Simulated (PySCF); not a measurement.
Predicted microwave data (PBE0/pcSseg-1 in PySCF (dipole) on a GFN2-xTB geometry, gas phase) for one isomer of C4H13FSi4:

- Rotational constants: A = 1051, B = 628.2, C = 536.8 MHz
- Dipole components: |μa| = 0.28 D, |μb| = 1.57 D, |μc| = 1.62 D
- Inertial defect: -344.09 u·Å²
- κ: -0.64

Task: Which candidate fits, each taken in the one conformer that was computed?
A. `[CH2:1]=[C:2]([CH3:3])[Si@@:4]1([F:5])[SiH2:6][SiH2:7][Si@H:8]1[CH3:9]` with C1–C2–Si4–F5 3°
B. `[CH2:1]=[CH:2][CH2:3][Si@@H:4]1[SiH2:5][Si@@H:6]([F:7])[Si@@H:8]1[CH3:9]` with C1–C2–C3–Si4 -109°, C2–C3–Si4–Si5 169°
C. `[CH2:1]=[CH:2]/[C:3](=[CH:4]/[F:5])[SiH2:6][SiH2:7][SiH2:8][SiH3:9]` with C1–C2–C3–C4 -164°, C2–C3–Si6–Si7 -95°, C3–Si6–Si7–Si8 -61°, Si6–Si7–Si8–Si9 -62°
D. `[F:1][Si@@H:2]1[CH2:3][CH2:4][C@@H:5]1[CH:6]1[SiH2:7][SiH2:8][SiH2:9]1` with C4–C5–C6–Si7 -54°

Result: A. It is C=C(C)[Si@@]1(F)[SiH2][SiH2][Si@H]1C, an asymmetric top, point group C1. The candidates at the same level (rigid rotor, commonest isotopes):

```json
{"SMILES": "C=C/C(=C/F)[SiH2][SiH2][SiH2][SiH3]", "A (MHz)": "1240", "B (MHz)": "469.4", "C (MHz)": "401.2", "μa (D)": "1.13", "μb (D)": "0.14", "μc (D)": "0.84", "Δ (u·Å²)": "-224.32", "point group": "C1", "rotor": "asymmetric top"}
{"SMILES": "F[Si@@H]1CC[C@@H]1C1[SiH2][SiH2][SiH2]1", "A (MHz)": "1341", "B (MHz)": "618.8", "C (MHz)": "601.3", "μa (D)": "1.21", "μb (D)": "0.94", "μc (D)": "1.05", "Δ (u·Å²)": "-353.21", "point group": "C1", "rotor": "near-prolate asymmetric top"}
{"SMILES": "C=C(C)[Si@@]1(F)[SiH2][SiH2][Si@H]1C", "A (MHz)": "1051", "B (MHz)": "628.2", "C (MHz)": "536.8", "μa (D)": "0.28", "μb (D)": "1.57", "μc (D)": "1.62", "Δ (u·Å²)": "-344.09", "point group": "C1", "rotor": "asymmetric top"}
{"SMILES": "C=CC[Si@@H]1[SiH2][Si@@H](F)[Si@@H]1C", "A (MHz)": "1320", "B (MHz)": "530.2", "C (MHz)": "422.8", "μa (D)": "2.10", "μb (D)": "0.24", "μc (D)": "1.23", "Δ (u·Å²)": "-140.50", "point group": "C1", "rotor": "asymmetric top"}
```

`F[Si@@H]1CC[C@@H]1C1[SiH2][SiH2][SiH2]1` has A 28 % too high; `C=C/C(=C/F)[SiH2][SiH2][SiH2][SiH3]` has B 25 % too low; `C=CC[Si@@H]1[SiH2][Si@@H](F)[Si@@H]1C` has A 26 % too high. No structure here is proved a minimum.

Run times: 4 timed runs behind this (PBE0/pcSseg-1 NMR shielding; inputs of 22 atoms) took 1.8 to 2.4 min of wall time each, on one thread of Arm Neoverse N1 or Arm Neoverse V2. The hosts were shared with other jobs.
